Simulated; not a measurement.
The same hydrogenolysis along the group B, Al, In.

Gas-phase electronic energies from the program, PBE0-D4/def2-TZVP geometries. CBS: MP2 limit from def2 TZ/QZ plus the TZ coupled-cluster correction, frozen cores. Small cases extrapolate CCSD(T) itself. Functionals use def2-TZVPP. B3LYP here is the variant with VWN-RPA as its local correlation; programs differ in this. Elements past krypton have def2 core potentials. For In outer-core shells are correlated without core-valence functions, which leaves a few kJ/mol of doubt a bond. Each species was taken in one conformer, which may not be the lowest.

```json
{"reaction": "`CB(S)S` + H₂ → `CBS` + H₂S", "ωB97X-V (eV)": "0.50", "B3LYP-D4 (eV)": "0.52"}
{"reaction": "`[CH3][Al]([SH])[SH]` + H₂ → `[CH3][AlH][SH]` + H₂S", "ωB97X-V (eV)": "0.96", "B3LYP-D4 (eV)": "0.99"}
{"reaction": "`[CH3][In]([SH])[SH]` + H₂ → `[CH3][InH][SH]` + H₂S", "ωB97X-V (eV)": "0.74", "B3LYP-D4 (eV)": "0.79"}
```

Problem. Give the CCSD(T)/CBS values in the same order. (Best estimate.)

Solution. The calculation gave: 0.54, 1.04, 0.84 eV.

Largest T1 diagnostic: 0.013, for `[CH3][InH][SH]`.

Extrapolated directly: `[CH3][Al]([SH])[SH]` + H₂ → `[CH3][AlH][SH]` + H₂S.

Wall times of runs on species here (2 to 9 atoms): PBE0-D4/def2-TZVPP single point (8 runs), 0.05 to 4.1 s each; PBE0-D4/def2-TZVP vibrational analysis (6 runs), 0.15 s to 2.8 min each. They ran on 2 to 4 threads of AMD EPYC 7R13 or Intel Xeon Platinum 8375C (where recorded). Some hosts were shared, so the times are rough. The program was a development build.
